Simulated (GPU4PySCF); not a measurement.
**Computed properties of Cr(Bz)2 (C12H12Cr), SMILES [Cr].c1ccccc1.c1ccccc1 (of its parts, which are bonded in the computed structure), neutral, multiplicity 1**

Cr(Bz)2 (C12H12Cr), SMILES [Cr].c1ccccc1.c1ccccc1 (of its parts, which are bonded in the computed structure), neutral, multiplicity 1. Coordinates come from a r2SCAN-D4/def2-TZVP optimisation. The spin state was assumed, not searched. The isomer is the one that the SMILES or the coordinates give; other isomers of the formula were not compared. One conformer was computed; it need not be the lowest. All values are computed for the isolated molecule unless a solvent is named; none is compared with measurement here.

**Structure.** The optimised structure has D6h symmetry. All 69 harmonic modes at r2SCAN-D4/def2-TZVP (GPU4PySCF) are real, so it is a minimum.

**Vibrations.** The strongest infrared lines (harmonic, unscaled, degenerate partners summed) lie at 3168 cm⁻¹ (238 km/mol, H 91 %, C 9 %), 466 cm⁻¹ (179 km/mol, Cr 69 %, C 16 %, H 15 %), 500 cm⁻¹ (95 km/mol, Cr 59 %, C 38 %). The softest mode is at 52 cm⁻¹ and the zero-point energy is 127.4 kcal/mol.

**Electronic structure.** CAM-B3LYP/def2-TZVPD (GPU4PySCF) places the frontier levels at -6.05 and 0.77 eV, a gap of 6.82 eV, and gives a dipole moment of 0.00 D and a mean polarisability of 152.4 bohr³. PBE/def2-TZVPD (GPU4PySCF) at the same geometry gives -3.04 and -1.03 eV, so its gap is 4.81 eV narrower. An orbital gap is neither the optical nor the fundamental gap.

**Excitations.** TDA-CAM-B3LYP/def2-SVPD (GPU4PySCF) has S1 at 3.24 eV (383 nm, f = 0.000, dark); all 12 singlets computed are dark (f = 0.00). T1 (TDA) is at 3.21 eV, 0.03 eV under S1. TDA-PBE/def2-SVPD (GPU4PySCF) puts S1 at 2.02 eV. So TDA-CAM-B3LYP has no vertical singlet excitation in the visible range (under 3.1 eV), while TDA-PBE does.

**NMR.** GIAO shifts at PBE0/pcSseg-1 (GPU4PySCF) (non-relativistic, atoms alike by connectivity averaged): ¹³C at 79.4 ppm against TMS; ¹H at 4.2 ppm against TMS.
